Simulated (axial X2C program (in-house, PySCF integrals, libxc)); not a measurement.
Low determinants of Mt⁺

Computed with an in-house all-electron X2C program for linear molecules (integrals from PySCF), basis dyall-cv3z (cores contracted in-house), spin-free (one-electron X2C) and two-component (2c, atomic mean-field Coulomb and Gaunt terms). Energies in eV from the lowest row of each column (rows without correlated energies are left out; n/a marks j-coupled starts, which PBE0 does not hold); electrons by l are Mulliken totals of the Hartree–Fock solution, and PBE0 can relax to another configuration under the same block occupation. Coupled cluster uses truncated natural virtuals with an MP2 remainder. Frozen shells in the correlated columns: 6 s, 5 p, 3 d, 2 f.

The low spin-free determinants:

```
 electrons by l  M_S, M_L    HF   MP2  CCSD(T)  PBE0
s14 p30 d36 f28      2, 0  0.00  0.00     0.00  0.00
s14 p30 d36 f28      2, 1  0.07  0.03     0.03  0.04
s14 p30 d36 f28      2, 2  0.04  0.03     0.03  0.13
```

And the two-component ones:

```csv
electrons by l,2M_J,HF,MP2,CCSD(T),PBE0
s14 p30 d36 f28,8,0.00,0.00,0.00,0.00
s14 p30 d36 f28,6,0.29,0.19,0.08,0.14
s14 p30 d36 f28,4,0.45,0.38,0.22,0.31
s13.7 p30 d36.3 f28,2,0.49,0.47,0.27,0.43
```

Spin-free rows of one term, and 2c rows of one J level, should be degenerate; broken spherical symmetry, the missing current term of PBE0 and determinants that mix terms or J levels spread them. The search is wide but not exhaustive and can miss a configuration; gaps between s and d configurations can be off by some tenths of an eV with this basis and core.

The run took 3.1 min on 1 thread of Arm Neoverse V2 (shared host).
